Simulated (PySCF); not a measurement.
Someone meant to run CASSCF/STO-3G with four active orbitals (PySCF) on NP, charge -1, doublet, geometry from GFN2-xTB (a state made from the parent by changing its charge; the spin is typed, not shown lowest) (a gas-phase anion, which may not be bound at this level).

Here is a job for PySCF.
```python
from pyscf import gto, scf, mcscf
import numpy

mol = gto.Mole()
mol.atom = '''
    N    -0.000000   -0.000000   -1.033215
    P     0.000000    0.000000    0.482167
'''
mol.basis = 'sto-3g'
mol.charge = -1
mol.spin = 1
mol.verbose = 4
mol.build()

mf = scf.ROHF(mol)
mf.kernel()
mc = mcscf.CASSCF(mf, 4, 4)
mc.fix_spin_(ss=0.75)
mc.kernel()
occ = numpy.linalg.eigvalsh(mc.fcisolver.make_rdm1(mc.ci, mc.ncas, mc.nelecas))[::-1]
ss = mc.fcisolver.spin_square(mc.ci, mc.ncas, mc.nelecas)[0]
print('natural occupations', occ.round(4), ' <S^2>', round(ss, 4))
```

The log (banner, timings and long lists left out):

```
diis_start_cycle = 1
diis_space = 8
diis_damp = 0
SCF conv_tol = 1e-09
SCF conv_tol_grad = None
SCF max_cycles = 50
direct_scf = True
direct_scf_tol = 1e-13
num. doubly occ = 11  num. singly occ = 1
Set gradient conv threshold to 3.16228e-05
init E= -390.277123839731

WARN: HOMO 0.0618041873618899 >= LUMO 0.0618041873618848

cycle= 1 E= -390.239886227332  delta_E= 0.0372  |g|= 0.477  |ddm|= 1.84
  HOMO = 0.551759716082141  LUMO = 0.716940509031956  gap/eV = 4.49480
cycle= 2 E= -390.235575132276  delta_E= 0.00431  |g|= 0.543  |ddm|= 1.02
  HOMO = 0.461290156027891  LUMO = 0.656821315070118  gap/eV = 5.32067
cycle= 3 E= -390.345119604892  delta_E= -0.11  |g|= 0.042  |ddm|= 0.511
  HOMO = 0.479274048190577  LUMO = 0.664463439310774  gap/eV = 5.03926
cycle= 4 E= -390.346202178963  delta_E= -0.00108  |g|= 0.0253  |ddm|= 0.0739
  HOMO = 0.469800549526533  LUMO = 0.660333500936892  gap/eV = 5.18467
cycle= 5 E= -390.346664210108  delta_E= -0.000462  |g|= 0.0087  |ddm|= 0.0538
  HOMO = 0.470395139582432  LUMO = 0.660225892835569  gap/eV = 5.16556
cycle= 6 E= -390.346802833267  delta_E= -0.000139  |g|= 0.00616  |ddm|= 0.0259
  HOMO = 0.468187613559622  LUMO = 0.657667006790608  gap/eV = 5.15600
cycle= 7 E= -390.347049580953  delta_E= -0.000247  |g|= 0.00231  |ddm|= 0.081
  HOMO = 0.467197009636473  LUMO = 0.657040981715089  gap/eV = 5.16592
cycle= 8 E= -390.347064967828  delta_E= -1.54e-05  |g|= 0.00012  |ddm|= 0.0259
  HOMO = 0.466970009593325  LUMO = 0.657028970497265  gap/eV = 5.17177
cycle= 9 E= -390.347065057823  delta_E= -9e-08  |g|= 6.67e-05  |ddm|= 0.00345
  HOMO = 0.467026829111092  LUMO = 0.6570159622064  gap/eV = 5.16987
cycle= 10 E= -390.347065098383  delta_E= -4.06e-08  |g|= 1.19e-05  |ddm|= 0.00106
  HOMO = 0.467036167819552  LUMO = 0.657015849807072  gap/eV = 5.16961
cycle= 11 E= -390.347065099297  delta_E= -9.14e-10  |g|= 7.77e-08  |ddm|= 0.000182
  HOMO = 0.46703633327781  LUMO = 0.657015841882647  gap/eV = 5.16961
Extra cycle  E= -390.347065099297  delta_E= -2.84e-13  |g|= 1.03e-07  |ddm|= 2.15e-07
converged SCF energy = -390.347065099297
Traceback (most recent call last):
  File "input.py", line 19, in <module>
    mc.kernel()
  File "site-packages/pyscf/mcscf/mc1step.py", line 870, in kernel
  File "site-packages/pyscf/mcscf/casci.py", line 875, in check_sanity
  File "site-packages/pyscf/mcscf/casci.py", line 825, in ncore
AssertionError
```

Question: What went wrong, and how is it mended?

Answer: The active electrons leave an odd number for the core. The run stops with an error: `AssertionError`. Mend: with 23 electrons in all, the number of active electrons must be odd; here 3 are taken.
```diff
 mf.kernel()
-mc = mcscf.CASSCF(mf, 4, 4)
+mc = mcscf.CASSCF(mf, 4, 3)
 mc.fix_spin_(ss=0.75)
```
The mended run converges to -390.39782 Eh.
